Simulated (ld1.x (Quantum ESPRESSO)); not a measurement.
Scattering properties, PAW potential for N

nitrogen, PAW, made with ld1.x (Quantum ESPRESSO) 7.5 (PBE, scalar-relativistic). Core [He], reference 2s2 2p3. Waves: 2s (bound): rcut 0.85, rcutus 1.15 bohr; 2s channel at -0.95 Ry: rcut 0.85, rcutus 1.15 bohr; 2p (bound): rcut 1.15, rcutus 1.35 bohr; 2p channel at 3.1 Ry: rcut 1.15, rcutus 1.35 bohr; 3d channel at -0.1 Ry: rcut 1.00, rcutus 1.25 bohr; 3d channel at 1.55 Ry: rcut 1.00, rcutus 1.25 bohr. Local part: all-electron potential smoothed inside 0.88 bohr (lloc = -1). Core correction: Bessel-smoothed model core, default radius (core density twice the valence density). Augmentation charge: BESSEL, radius 0.95 bohr.

The phase is arctan(r·u′/u) with u = r·R(r), unwrapped; energies in Ry, scanned from -3 to 5 Ry. A pole is an energy at which the radial function vanishes at the test radius. The pseudo phase is shifted by a multiple of π to meet the all-electron one at the reference energy, and phase errors are pseudo minus all-electron; the curves can meet again beyond the range given. Levels narrower than the energy grid can be missing from the lists of poles.

```csv
channel,radius (bohr),reference energy (Ry),"poles, all-electron","poles, pseudo",unbroken range about the reference energy with phases within 0.05 rad,phase error 1 Ry above the reference energy (rad)
s,1.51,-1.37,1.18,1.18,the whole range,-0.000
p,1.51,-0.52,1.55,1.55,the whole range,-0.000
d,1.51,-0.10,none,none,the whole range,+0.000
```

The ghost test of this file was not conclusive. Its overlap operator is not positive definite in a basis up to 400 Ry (lowest eigenvalue d -27.66), so the file is unfit for use: the generalised eigenproblem breaks down once the basis is large enough, and its test numbers describe a broken file.

Phases in the s channel:

```csv
E (Ry),all-electron,pseudo
-3.00,0.804,0.804
-2.76,0.690,0.690
-2.52,0.534,0.534
-2.28,0.321,0.321
-2.04,0.045,0.045
-1.80,-0.272,-0.272
-1.56,-0.576,-0.576
-1.32,-0.824,-0.824
-1.08,-1.008,-1.008
-0.84,-1.144,-1.144
-0.60,-1.245,-1.245
-0.36,-1.322,-1.322
-0.12,-1.383,-1.383
0.12,-1.431,-1.431
0.36,-1.472,-1.472
0.60,-1.506,-1.506
0.84,-1.535,-1.536
1.08,-1.561,-1.561
1.32,-1.584,-1.585
1.56,-1.605,-1.605
1.80,-1.624,-1.625
2.04,-1.642,-1.643
2.28,-1.659,-1.660
2.52,-1.676,-1.676
2.76,-1.691,-1.692
3.00,-1.707,-1.708
3.24,-1.722,-1.723
3.48,-1.738,-1.739
3.72,-1.753,-1.754
3.96,-1.769,-1.770
4.20,-1.785,-1.787
4.44,-1.802,-1.804
4.68,-1.821,-1.823
4.92,-1.840,-1.843
```

The run behind this took 1 s (wall time) on one thread (processor not recorded).
